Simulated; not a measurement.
Results of a calculation; reference values are marked as such.
Hf+, configuration [Xe] 4f14 5d1 6s2 (the NIST ground configuration).

Level of theory: scalar-relativistic Kohn-Sham, OLYP, spin-unpolarised, spherical densities, finite nucleus; Fermi nuclear charge, rms radius 5.347 fm (a radial shooting solver on a logarithmic mesh with Libxc functionals).

Energy parts (hartree):
total: -15081.3918
kinetic: 16518.5069
electron-nucleus: -37175.6765
Hartree: 5888.7476
exchange-correlation: -312.9700

Orbitals (lengths in bohr, moments of r in powers of bohr; <r^-3> diverges for s and p1/2; r(max) is where P^2 peaks; r(90%) holds 90 % of the orbital's charge):
| orbital | occ. | eigenvalue (hartree) | <r^-3> | r(90%) | r(max) | <1/r> |
|---|---|---|---|---|---|---|
| 1s | 2 | -2398.576 | - | 0.0345 | 0.01191 | 83.77 |
| 2s | 2 | -410.7468 | - | 0.125 | 0.06808 | 19.56 |
| 2p | 6 | -360.8338 | 17780 | 0.117 | 0.05567 | 17.85 |
| 3s | 2 | -93.88726 | - | 0.306 | 0.1922 | 7.239 |
| 3p | 6 | -78.96848 | 3924 | 0.312 | 0.1898 | 6.713 |
| 3d | 10 | -61.30858 | 510.8 | 0.293 | 0.1545 | 6.353 |
| 4s | 2 | -19.19136 | - | 0.672 | 0.4372 | 3.068 |
| 4p | 6 | -14.29410 | 900.8 | 0.724 | 0.4581 | 2.794 |
| 4d | 10 | -7.96380 | 99.45 | 0.803 | 0.4707 | 2.478 |
| 5s | 2 | -2.81385 | - | 1.63 | 1.015 | 1.177 |
| 5p | 6 | -1.64936 | 121.2 | 1.94 | 1.156 | 0.9844 |
| 4f | 14 | -0.98067 | 15.67 | 1.14 | 0.4538 | 1.924 |
| 6s | 2 | -0.42279 | - | 4.58 | 2.742 | 0.4022 |
| 5d | 1 | -0.38576 | 5.524 | 3.41 | 1.606 | 0.6076 |
| 6p | 0 | -0.24660 | 9.990 | 6.21 | 3.496 | 0.2995 |

The highest occupied level is 5d at -10.497 eV. The electron density at the nucleus is 1.282e+06 e/bohr^3 (large components only). The density falls to 0.001 e/bohr^3 at r = 4.58 bohr. Summed over all electrons, <r^2> = 57.19 bohr^2, which gives a Langevin (diamagnetic) susceptibility term of -45.3 x 10^-6 cm^3/mol.

The run behind this took 0.18 s (wall time) on one thread (processor not recorded).
